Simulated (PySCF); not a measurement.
Two-component Hartree-Fock for Bk⁹¹⁺ (berkelium, charge +91)

Start: [He] 2s2 2p2; 2p1/2 filled at m_j = -1/2, +1/2. Calculated with PySCF 2.14 in an even-tempered Gaussian basis (16 s from 96 bohr⁻², ratio 2.4; 14 p from 120 bohr⁻², ratio 2.4; 5 d from 400 bohr⁻², ratio 2.6; 4 f from 600 bohr⁻², ratio 2.6): generalised Hartree-Fock with the X2C-1e Hamiltonian and a Gaussian nucleus; one run each with spin-orbit coupling (SO) switched off, then screened by Boettger's factors.

```csv
spinor shell,electrons,"ε, spin-free (eV)","ε, screened SO (eV)",weight of nominal j (screened SO),"rms radius, screened SO (bohr)"
1s1/2,2,-144623.2,-144390.9,1.000,0.0140
2s1/2,2,-36117.9,-36045.5,1.000,0.0554
2p1/2,2,-31717.5,-35593.6,1.000,0.0459
```

```tsv
quantity	spin-free	screened SO
E (hartree)	-16007.40020	-16297.20771
M_J	0	0
⟨J²⟩	2.000	0.000
⟨L²⟩	2.000	1.333
⟨S²⟩	2.000	1.333
```

Breit and QED terms are absent; they matter most for the inner s and p1/2 levels.

Densities and radii are taken from the X2C orbitals without a picture-change correction, which distorts them close to the nucleus.

Without spin-orbit coupling the j labels of p, d and f shells carry no meaning; the spin-free column gives the mean over the occupied spinors of each nl shell.

Cost: of two timed runs behind this, the shorter took 3.2 s of wall time and the longer 5.7 s, on one thread of Intel Xeon 6975P-C. The hosts were shared, so the times are rough. Work shared with other runs, such as the integrals, isn't counted.
